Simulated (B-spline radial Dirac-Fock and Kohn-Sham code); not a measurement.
**Scattering functions of Bh³⁷⁺**

System: Bh³⁷⁺, configuration 1s2 2s2 2p6 3s2 3p6 3d10 4s2 4p6 4d10 4f14 5s2 5p6 5d2 (predicted ground configuration).

Calculated with a radial atomic solver, using Dirac-Fock densities. f₀ is the Fourier transform of the spherical electron density, S the Waller-Hartree incoherent function, and s = sin θ/λ.

| s (Å⁻¹) | f₀ | S |
| --- | --- | --- |
| 0 | 70.000 | 0.000 |
| 0.04 | 69.929 | 0.059 |
| 0.05 | 69.890 | 0.092 |
| 0.06 | 69.841 | 0.133 |
| 0.07 | 69.784 | 0.181 |
| 0.09 | 69.644 | 0.298 |
| 0.11 | 69.470 | 0.443 |
| 0.13 | 69.262 | 0.615 |
| 0.16 | 68.887 | 0.921 |
| 0.2 | 68.276 | 1.416 |
| 0.24 | 67.543 | 1.998 |
| 0.29 | 66.467 | 2.833 |
| 0.36 | 64.696 | 4.159 |
| 0.43 | 62.666 | 5.614 |
| 0.53 | 59.429 | 7.813 |
| 0.65 | 55.240 | 10.505 |
| 0.79 | 50.262 | 13.596 |
| 0.96 | 44.511 | 17.200 |
| 1.17 | 38.274 | 21.325 |
| 1.43 | 32.022 | 25.752 |
| 1.75 | 26.151 | 30.229 |
| 2.13 | 21.055 | 34.749 |
| 2.6 | 16.867 | 39.712 |

f₀ starts at the number of electrons, 70, and has fallen to half at s ≈ 1.31 Å⁻¹. The sum of ⟨r²⟩ over the electrons is 5.988 bohr².
